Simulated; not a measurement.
Question: Species: Fr III. Configuration: [Hg] 6p5. Method: Dirac Kohn-Sham, BLYP, spin-unpolarised, spherical densities, finite nucleus; open shells are shared between the two j in proportion to 2j + 1; Fermi nuclear charge, rms radius 5.6951 fm; computed with a radial shooting solver on a logarithmic mesh with Libxc functionals. Some entries of the table are withheld. Estimate them.

orbital     occ.  eigenvalue (hartree)  <r> (bohr)
1s1/2          2             -3716.298     0.01480
2s1/2          2             -679.7197     0.06149
2p1/2          2             -654.7093     0.05011
2p3/2          4             -547.7865     0.05966
3s1/2          2             -168.0719      0.1599
3p1/2          2                   (1)      0.1506
3p3/2          4                   (2)      0.1679
3d3/2          4                   (3)      0.1453
3d5/2          6                   (4)      0.1505
4s1/2          2             -41.08531      0.3501
4p1/2          2             -35.99917      0.3495
4p3/2          4             -29.86098      0.3850
4d3/2          4             -21.60790      0.3850
4d5/2          6             -20.46576      0.3960
4f5/2          6              -9.67547      0.3944
4f7/2          8              -9.39540      0.4002
5s1/2          2              -8.69152      0.7505
5p1/2          2                   (5)      0.7889
5p3/2          4                   (6)      0.8716
5d3/2          4              -2.79572       1.015
5d5/2          6              -2.61254       1.048
6s1/2          2              -1.59667       1.738
6p1/2    1.66667              -1.11416       1.985
6p3/2    3.33333              -0.92843       2.229

Answer: 
(1) 3p1/2 eigenvalue (hartree): -156.6186
(2) 3p3/2 eigenvalue (hartree): -132.3587
(3) 3d3/2 eigenvalue (hartree): -113.6728
(4) 3d5/2 eigenvalue (hartree): -108.6163
(5) 5p1/2 eigenvalue (hartree): -6.82012
(6) 5p3/2 eigenvalue (hartree): -5.50228

The run behind this took 0.13 s (wall time) on one thread (processor not recorded).
